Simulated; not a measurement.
Species: the protactinium ion Pa2+. Configuration: [Rn] 5f2 6d1 (the NIST ground configuration).

All-electron calculation, Dirac Kohn-Sham, PBE, spin-unpolarised, spherical densities, finite nucleus; open shells fill j = l - 1/2 first; Fermi nuclear charge, rms radius 5.6995 fm. Program: a radial shooting solver on a logarithmic mesh with Libxc functionals.

Energy parts (eV):
total: -742483.35
kinetic: 902854.59
electron-nucleus: -1909119.58
Hartree: 276532.59
exchange-correlation: -12750.95

Orbitals (lengths in bohr, moments of r in powers of bohr; <r^-3> diverges for s and p1/2):
\begin{tabular}{lrrrrr}
orbital & occ. & eigenvalue (eV) & <r^-3> & <r^4> & <1/r> \\ \hline
1s1/2 & 2 & -112641.4 & - & 2.080e-07 & 120.1 \\
2s1/2 & 2 & -20961.28 & - & 0.00002838 & 30.30 \\
2p1/2 & 2 & -20224.95 & - & 0.00001626 & 30.28 \\
2p3/2 & 4 & -16599.97 & 33960 & 0.00003017 & 22.50 \\
3s1/2 & 2 & -5279.932 & - & 0.001010 & 11.04 \\
3p1/2 & 2 & -4940.870 & - & 0.0008572 & 10.96 \\
3p3/2 & 4 & -4108.167 & 8382 & 0.001346 & 8.903 \\
3d3/2 & 4 & -3561.754 & 1490 & 0.0008546 & 8.806 \\
3d5/2 & 6 & -3391.774 & 1154 & 0.0009730 & 8.386 \\
4s1/2 & 2 & -1344.086 & - & 0.02065 & 4.730 \\
4p1/2 & 2 & -1190.992 & - & 0.02107 & 4.623 \\
4p3/2 & 4 & -975.1592 & 2196 & 0.03182 & 3.916 \\
4d3/2 & 4 & -728.7311 & 364.8 & 0.03370 & 3.735 \\
4d5/2 & 6 & -688.9030 & 275.1 & 0.03781 & 3.588 \\
4f5/2 & 6 & -365.3914 & 67.24 & 0.04149 & 3.315 \\
4f7/2 & 8 & -355.1255 & 63.02 & 0.04389 & 3.260 \\
5s1/2 & 2 & -305.2481 & - & 0.3823 & 2.087 \\
5p1/2 & 2 & -246.2964 & - & 0.4631 & 1.976 \\
5p3/2 & 4 & -196.1154 & 508.4 & 0.7063 & 1.716 \\
5d3/2 & 4 & -109.5152 & 69.02 & 1.239 & 1.491 \\
5d5/2 & 6 & -102.1143 & 51.32 & 1.409 & 1.436 \\
6s1/2 & 2 & -57.9322 & - & 9.376 & 0.8774 \\
6p1/2 & 2 & -41.0898 & - & 15.24 & 0.7758 \\
6p3/2 & 4 & -32.9037 & 80.06 & 25.26 & 0.6706 \\
5f5/2 & 2 & -15.0996 & 5.006 & 18.64 & 0.8771 \\
5f7/2 & 0 & -14.3826 & 4.545 & 21.27 & 0.8533 \\
6d3/2 & 1 & -14.2472 & 6.034 & 122.1 & 0.4593 \\
6d5/2 & 0 & -13.6117 & 4.389 & 141.4 & 0.4410 \\
\end{tabular}

The highest occupied level is 6d3/2 at -14.247 eV. The configuration is held as typed, so some empty levels lie below it. The electron density at the nucleus is 5.723e+06 e/bohr^3.

Timing: the run behind this took 0.28 s on one thread (processor not recorded).
